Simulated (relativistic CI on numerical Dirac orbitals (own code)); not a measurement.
## Energy levels of Mc CVI

Calculated at this level of theory: Dirac-Coulomb-Breit CI, KLI orbitals optimised for each configuration, a model potential for QED, unscaled Slater integrals (own radial code, finite nucleus).

Configuration list (outside the closed core 1s2): 2s2 2p6, 2s2 2p5 3s, 2s2 2p5 3p, 2s2 2p5 3d, 2s 2p6 3s, 2s2 2p5 4s, 2s2 2p5 4p, 2s2 2p4 3s2, 2s 2p6 3p, 2s2 2p5 4d, 2s2 2p5 4f, 2s2 2p4 3s 3p, 2s 2p6 3d, 2s2 2p4 3s 3d, 2s2 2p4 3p2, 2s2 2p4 3p 3d. Levels of other configurations are missing.

```tsv
No.	Configuration	Term	J	E (eV)	%	Next component (%)	Lifetime (s)
1	2s2 2p6	1S	0	0.0	100		
2	2s2 2p5 3s	3P°	2	18974.5	100		3.89e-12
3	2s2 2p5 3s	1P°	1	18992.6	67	33 3P°	6.16e-16
4	2s2 2p5 3p	3D	2	19254.8	50	33 1D	9.15e-14
5	2s2 2p5 3p	3P	1	19258.2	50	30 3S	2.42e-13
6	2s2 2p5 3p	3D	3	22892.3	100		4.90e-15
7	2s2 2p5 3p	1P	1	22895.2	56	37 3S	4.92e-15
8	2s2 2p5 3p	3P	2	22919.7	67	33 1D	4.51e-15
9	2s2 2p5 3p	1S	0	23032.2	66	34 3P	4.42e-15
10	2s2 2p5 3d	3P°	0	23175.3	100		6.48e-15
11	2s2 2p5 3d	3F°	3	23178.5	53	40 1F°	6.46e-15
12	2s2 2p5 3d	3P°	1	23188.0	57	38 3D°	6.24e-16
13	2s2 2p5 3d	3D°	2	23201.2	54	19 1D°	6.35e-15
14	2s2 2p5 3d	3F°	4	23823.1	100		3.27e-13
15	2s2 2p5 3d	1D°	2	23840.0	47	42 3P°	1.21e-13
16	2s2 2p5 3d	3D°	3	23856.2	71	27 1F°	3.15e-13
17	2s2 2p5 3d	1P°	1	23899.5	61	27 3P°	5.71e-17
18	2s2 2p5 4s	3P°	2	29428.3	100		1.31e-15
19	2s2 2p5 4s	1P°	1	29434.2	67	33 3P°	7.56e-16
20	2s2 2p5 4p	3D	2	29538.9	50	33 1D	1.07e-15
21	2s2 2p5 4p	3P	1	29540.4	50	30 3S	1.06e-15
22	2s2 2p5 4p	3D	3	31019.3	100		4.86e-15
23	2s2 2p5 4p	1P	1	31020.4	56	37 3S	4.61e-15
24	2s2 2p5 4p	3P	2	31029.8	67	33 1D	4.72e-15
25	2s2 2p5 4p	1S	0	31063.2	66	33 3P	5.16e-15
26	2s2 2p5 4d	3P°	0	31126.4	100		1.50e-15
27	2s2 2p5 4d	3F°	3	31127.3	53	40 1F°	1.53e-15
28	2s2 2p5 4d	3P°	1	31130.8	56	39 3D°	8.71e-16
29	2s2 2p5 4d	3D°	2	31135.7	54	20 1D°	1.53e-15
30	2s2 2p5 4d	3F°	4	31406.3	100		1.15e-15
```

Energies count from the lowest computed level; ° marks odd parity; lifetimes are radiative, by E1, M1, E2, M2 decay to levels of this space only.

The mean weight of the leading LS term, summed over parents, in these 30 levels is 71 %, and that of the leading jj configuration (from the same eigenvectors) 100 %, so jj coupling describes them better and the LS labels are nominal.

At this charge energies of transitions that change n are usually good to better than 1 %, and those within a shell (Δn = 0) to a few per cent.

LS names give the leading component of a level, which can be under half, so a name can repeat, a term be missing and a line seem to break the LS rules.

The calculation behind this took 2.4 s of wall time on one thread (processor not recorded).
